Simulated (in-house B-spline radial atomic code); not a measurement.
**Lr³⁺: [Ar] (3d3/2)4 (3d5/2)5 4s2 4p6 4d10 4f14 5s2 5p6 5d10 5f14 6s2 6p6 7s1 (with a hole in an inner shell)**

All numbers are computed (Dirac-Hartree-Fock, average of the jj configuration; Fermi nucleus of rms radius 5.94651 fm) with a B-spline radial code for spherical atoms, not measured.

Z_r = [3n² - l(l+1)]/(2<r>); Z_e = n√(-2ε); the last column is Slater's effective charge. Values are occupation-weighted means over j. An effective charge above Z reflects the relativistic contraction of the inner shells.

| shell | electrons | ε (eV) | <r> (bohr) | Z_r | Z_e | Slater |
| --- | --- | --- | --- | --- | --- | --- |
| 1s | 2 | -154350 | 0.01143 | 131.22 | 106.51 | 102.70 |
| 2s | 2 | -30499 | 0.04701 | 127.62 | 94.69 | 98.85 |
| 2p | 6 | -24962 | 0.04524 | 110.52 | 85.67 | 98.85 |
| 3s | 2 | -8140.7 | 0.123 | 109.79 | 73.38 | 91.75 |
| 3p | 6 | -6596.1 | 0.1286 | 97.20 | 66.05 | 91.75 |
| 3d | 9 | -5201.6 | 0.1198 | 87.67 | 58.66 | 82.20 |
| 4s | 2 | -2295.7 | 0.2639 | 90.93 | 51.96 | 76.10 |
| 4p | 6 | -1776.4 | 0.2858 | 80.47 | 45.71 | 76.10 |
| 4d | 10 | -1243.2 | 0.2972 | 70.66 | 38.24 | 64.85 |
| 4f | 14 | -762.46 | 0.2849 | 63.18 | 29.94 | 53.45 |
| 5s | 2 | -583.43 | 0.5349 | 70.10 | 32.74 | 46.35 |
| 5p | 6 | -410.2 | 0.6013 | 60.70 | 27.45 | 46.35 |
| 5d | 10 | -222.31 | 0.6958 | 49.59 | 20.21 | 32.85 |
| 6s | 2 | -116.99 | 1.166 | 46.30 | 17.59 | 14.35 |
| 6p | 6 | -70.733 | 1.43 | 37.06 | 13.68 | 14.35 |
| 5f | 14 | -56.694 | 0.921 | 34.20 | 10.21 | 21.45 |
| 7s | 1 | -30.404 | 2.819 | 26.07 | 10.46 | 5.20 |

The least bound orbital is 7s1/2 at -30.4 eV, and it is also the most diffuse (<r> = 2.819 bohr). The part-filled 3d shell lies below the filled 5f shell in orbital energy.

For the 1s electron the small component carries 16.7 % of the norm, the zero-frequency Breit interaction raises the level by 766.7 eV, self-energy by 565.1 eV, and vacuum polarisation lowers it by 169.1 eV.

Cost: the calculation behind this needed 1.3 s of wall time on one thread (processor not recorded).
